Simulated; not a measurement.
Born–Oppenheimer molecular dynamics of F₂GeH₄ (7 atoms, charge 0, multiplicity 1). It starts at the highest image of a converged band. Of that band: Neighbouring images differ by up to 1.8 eV, so the band resolves the path poorly. A vibrational analysis at the climbing image gives one clearly imaginary mode, 1611i cm⁻¹: a first-order saddle point.

These are results of RHF/def2-SVP, not measurements.

```
ensemble                      : NVE (velocity Verlet)
time step                     : 0.5 fs
steps asked                   : 200
starting velocities drawn for : 300 K
seed                          : 10614
```

Frames 0.5 fs apart, positions in Å, forces in eV/Å.

Velocities at 50 fs (Å/ps):

```
Ge -1.85 3.24 -2.62
H 41.20 -65.12 68.77
H -10.72 -3.53 26.15
F 7.00 -1.79 -8.32
H -18.11 -34.02 28.74
F -4.57 -0.88 9.04
H 75.25 -80.30 51.66
```

```xyz
7
Properties=species:S:1:pos:R:3:forces:R:3 time_fs=50 energy_less_start_eV=-1.596 T=2772
Ge -0.348 0.145 -0.083 -2.10 1.21 1.36
H 2.409 -3.614 3.854 -2.30 0.06 2.01
H 1.085 0.594 0.170 -0.27 -0.19 0.57
F -0.764 1.174 -1.431 -0.22 -0.34 1.04
H -0.606 -1.242 -0.690 -0.12 0.21 0.74
F -1.490 0.519 1.446 2.70 -0.90 -3.71
H 1.766 -3.596 4.416 2.30 -0.06 -2.01
7
Properties=species:S:1:pos:R:3:forces:R:3 time_fs=50.5 energy_less_start_eV=-1.661 T=2869
Ge -0.349 0.146 -0.084 -2.21 0.96 1.40
H 2.427 -3.647 3.891 -1.87 0.03 1.66
H 1.080 0.592 0.183 -0.22 -0.17 0.53
F -0.761 1.173 -1.435 -0.21 -0.36 1.05
H -0.615 -1.259 -0.675 -0.06 0.44 0.77
F -1.492 0.518 1.451 2.70 -0.87 -3.75
H 1.806 -3.636 4.439 1.87 -0.03 -1.66
7
Properties=species:S:1:pos:R:3:forces:R:3 time_fs=51 energy_less_start_eV=-1.730 T=2972
Ge -0.350 0.148 -0.086 -2.31 0.74 1.45
H 2.440 -3.679 3.932 -1.12 0.00 1.00
H 1.073 0.590 0.199 -0.17 -0.15 0.50
F -0.757 1.172 -1.439 -0.20 -0.39 1.05
H -0.625 -1.274 -0.658 -0.01 0.64 0.77
F -1.494 0.518 1.454 2.70 -0.85 -3.77
H 1.851 -3.677 4.459 1.12 0.00 -1.00
7
Properties=species:S:1:pos:R:3:forces:R:3 time_fs=51.5 energy_less_start_eV=-1.759 T=3013
Ge -0.351 0.150 -0.087 -2.41 0.53 1.53
H 2.451 -3.712 3.975 0.03 0.00 -0.02
H 1.067 0.587 0.215 -0.12 -0.12 0.46
F -0.754 1.171 -1.443 -0.19 -0.41 1.06
H -0.634 -1.289 -0.639 0.03 0.82 0.75
F -1.495 0.517 1.458 2.69 -0.82 -3.80
H 1.898 -3.717 4.476 -0.03 0.00 0.02
7
Properties=species:S:1:pos:R:3:forces:R:3 time_fs=52 energy_less_start_eV=-1.712 T=2941
Ge -0.352 0.152 -0.088 -2.50 0.36 1.62
H 2.462 -3.744 4.018 1.51 0.04 -1.39
H 1.060 0.584 0.232 -0.06 -0.10 0.42
F -0.751 1.170 -1.446 -0.18 -0.43 1.06
H -0.643 -1.301 -0.618 0.07 0.95 0.72
F -1.496 0.516 1.460 2.67 -0.79 -3.81
H 1.946 -3.757 4.493 -1.51 -0.04 1.38
7
Properties=species:S:1:pos:R:3:forces:R:3 time_fs=52.5 energy_less_start_eV=-1.608 T=2789
Ge -0.353 0.153 -0.089 -2.57 0.22 1.73
H 2.476 -3.776 4.058 2.95 0.13 -2.76
H 1.053 0.581 0.250 -0.01 -0.07 0.37
F -0.747 1.169 -1.450 -0.17 -0.44 1.06
H -0.652 -1.311 -0.596 0.11 1.05 0.67
F -1.497 0.515 1.463 2.65 -0.76 -3.82
H 1.990 -3.798 4.513 -2.95 -0.13 2.76
7
Properties=species:S:1:pos:R:3:forces:R:3 time_fs=53 energy_less_start_eV=-1.544 T=2698
Ge -0.355 0.155 -0.090 -2.62 0.11 1.85
H 2.498 -3.808 4.091 3.66 0.23 -3.49
H 1.046 0.577 0.270 0.03 -0.05 0.33
F -0.744 1.168 -1.454 -0.16 -0.46 1.05
H -0.661 -1.318 -0.572 0.13 1.11 0.60
F -1.497 0.514 1.465 2.62 -0.72 -3.83
H 2.026 -3.838 4.540 -3.66 -0.23 3.49
7
Properties=species:S:1:pos:R:3:forces:R:3 time_fs=53.5 energy_less_start_eV=-1.596 T=2772
Ge -0.356 0.157 -0.091 -2.65 0.04 2.00
H 2.528 -3.840 4.116 3.16 0.26 -3.07
H 1.039 0.574 0.290 0.06 -0.03 0.27
F -0.741 1.167 -1.457 -0.15 -0.47 1.05
H -0.670 -1.323 -0.546 0.15 1.14 0.51
F -1.498 0.513 1.466 2.59 -0.69 -3.83
H 2.054 -3.880 4.576 -3.16 -0.26 3.07
7
Properties=species:S:1:pos:R:3:forces:R:3 time_fs=54 energy_less_start_eV=-1.712 T=2942
Ge -0.358 0.159 -0.092 -2.66 0.01 2.15
H 2.566 -3.871 4.133 1.81 0.19 -1.79
H 1.032 0.570 0.310 0.08 -0.01 0.22
F -0.737 1.165 -1.460 -0.14 -0.48 1.04
H -0.678 -1.325 -0.519 0.16 1.12 0.42
F -1.497 0.512 1.467 2.55 -0.65 -3.82
H 2.075 -3.921 4.619 -1.81 -0.19 1.79
7
Properties=species:S:1:pos:R:3:forces:R:3 time_fs=54.5 energy_less_start_eV=-1.789 T=3057
Ge -0.359 0.160 -0.093 -2.64 0.01 2.32
H 2.608 -3.901 4.146 0.34 0.04 -0.34
H 1.025 0.566 0.331 0.09 0.01 0.16
F -0.734 1.164 -1.463 -0.13 -0.48 1.03
H -0.686 -1.324 -0.492 0.17 1.07 0.31
F -1.497 0.511 1.468 2.51 -0.61 -3.81
H 2.091 -3.964 4.665 -0.34 -0.04 0.34
7
Properties=species:S:1:pos:R:3:forces:R:3 time_fs=55 energy_less_start_eV=-1.785 T=3055
Ge -0.361 0.162 -0.093 -2.60 0.05 2.50
H 2.651 -3.931 4.159 -0.83 -0.12 0.84
H 1.019 0.563 0.353 0.09 0.03 0.09
F -0.731 1.162 -1.466 -0.12 -0.49 1.01
H -0.693 -1.321 -0.463 0.16 0.97 0.19
F -1.496 0.509 1.467 2.46 -0.56 -3.80
H 2.106 -4.006 4.713 0.83 0.12 -0.85
7
Properties=species:S:1:pos:R:3:forces:R:3 time_fs=55.5 energy_less_start_eV=-1.729 T=2974
Ge -0.363 0.164 -0.094 -2.53 0.13 2.69
H 2.692 -3.962 4.173 -1.59 -0.24 1.65
H 1.013 0.559 0.375 0.08 0.04 0.02
F -0.727 1.161 -1.469 -0.11 -0.49 1.00
H -0.700 -1.315 -0.434 0.15 0.84 0.07
F -1.495 0.508 1.467 2.41 -0.52 -3.77
H 2.124 -4.048 4.759 1.59 0.24 -1.65
```

Of the whole run (100 fs, mean temperature of the second half 3085 K): The conserved energy stayed within 1.1 meV per atom of its start (net change 0.2 meV per atom), so the integration is sound. The kinetic energy rose, since the run started high on the potential surface and went downhill. It ends in pieces (F2GeH2 + H2), so much of that is their flight and rotation, not heat. A run of 0.1 ps of so small a system gives no equilibrium averages. The orbitals stay closed-shell, which can raise the energy where a bond breaks towards radicals; this wasn't checked here.

Time of the run: 110 s on 1 thread of AMD EPYC 9R45 96-Core Processor (Zen 5), on a shared host, peak memory 0.18 GiB.
